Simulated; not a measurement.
All-electron atom: the hassium ion Hs3+ in [Rn] 5f14 6d4 7d1 (not the ground configuration).

Method: non-relativistic Kohn-Sham, r2SCAN, spin-polarised, spherical densities, point nucleus; open shells are filled with parallel spins first; meta-GGA in the generalised Kohn-Sham scheme; relativity is left out, which matters for an element this heavy; computed with a radial shooting solver on a logarithmic mesh with Libxc functionals.

Energy parts (eV):
part                       energy
total                 -1021982.62
kinetic                1021811.74
electron-nucleus      -2420139.04
Hartree                 391746.59
exchange-correlation    -15401.90

Orbitals (lengths in bohr, moments of r in powers of bohr; <r^-3> diverges for s and p1/2; r(max) is where P^2 peaks):
orbital  occ.  eigenvalue (eV)    r(max)   <1/r>  <r^-3>       <r^4>
1s down     1        -140304.1  0.009293   107.4       -   1.718e-07
1s up       1        -140304.1  0.009293   107.4       -   1.718e-07
2s up       1        -25208.56   0.05004   25.66       -  0.00002619
2s down     1        -25208.28   0.05004   25.66       -  0.00002619
2p up       3        -24512.63   0.03867   25.70   46400  0.00001609
2p down     3        -24512.42   0.03867   25.70   46400  0.00001609
3s up       1        -6740.601    0.1339   10.26       -   0.0008011
3s down     1        -6740.546    0.1339   10.26       -   0.0008011
3p up       3        -6388.744    0.1250   10.22   10880   0.0006842
3p down     3        -6388.692    0.1250   10.22   10890   0.0006842
3d up       5        -5731.725   0.09692   10.19    2012   0.0004227
3d down     5        -5731.581   0.09692   10.19    2012   0.0004227
4s up       1        -1887.575    0.2858   4.807       -     0.01371
4s down     1        -1887.512    0.2858   4.807       -     0.01371
4p up       3        -1715.352    0.2814   4.734    3049     0.01365
4p down     3        -1715.259    0.2814   4.734    3049     0.01365
4d up       5        -1392.365    0.2675   4.601   528.3     0.01310
4d down     5        -1392.204    0.2675   4.601   528.2     0.01310
4f up       7        -939.3986    0.2207   4.412   147.5     0.01089
4f down     7        -939.2315    0.2207   4.412   147.5     0.01089
5s up       1        -471.3445    0.5647   2.333       -      0.2043
5s down     1        -471.0334    0.5648   2.332       -      0.2045
5p up       3        -397.1569    0.5747   2.249   820.8      0.2329
5p down     3        -396.8588    0.5748   2.248   819.6      0.2329
5d up       5        -263.2680    0.5966   2.067   125.9      0.3200
5d down     5        -262.9565    0.5968   2.067   125.8      0.3188
6s up       1        -100.1960     1.169   1.022       -       4.458
6s down     1         -97.4824     1.161   1.035       -       4.294
5f up       7         -95.8547    0.6480   1.699   25.01      0.7857
5f down     7         -95.2712    0.6479   1.705   25.19      0.7554
6p up       3         -77.0045     1.250  0.9324   144.3       6.379
6p down     3         -73.8273     1.239  0.9466   150.5       6.112
6d up       4         -40.8431     1.499  0.7348   15.18       17.07
6d down     0         -36.7029     1.474  0.7479   16.05       16.70
7d up       1         -14.7329     4.015  0.2871   2.250       581.3

The highest occupied level is 7d up at -14.733 eV. The configuration is held as typed, so some empty levels lie below it. Spin moment in Bohr magnetons: 5. The spin density at the nucleus is -5.423 e/bohr^3 (1s 0.009, 2s -0.344, 3s -0.417, 4s 0.268, 5s 1.373, 6s -6.312). Summed over all electrons, <r^2> = 70.48 bohr^2, which gives a Langevin (diamagnetic) susceptibility term of -55.8 x 10^-6 cm^3/mol. The electron density at the nucleus is 9.14e+05 e/bohr^3. Virial ratio -V/T = 2.00017. The density falls to 0.001 e/bohr^3 at r = 4.75 bohr.

Timing: the run behind this took 0.55 s of wall time on one thread (processor not recorded).
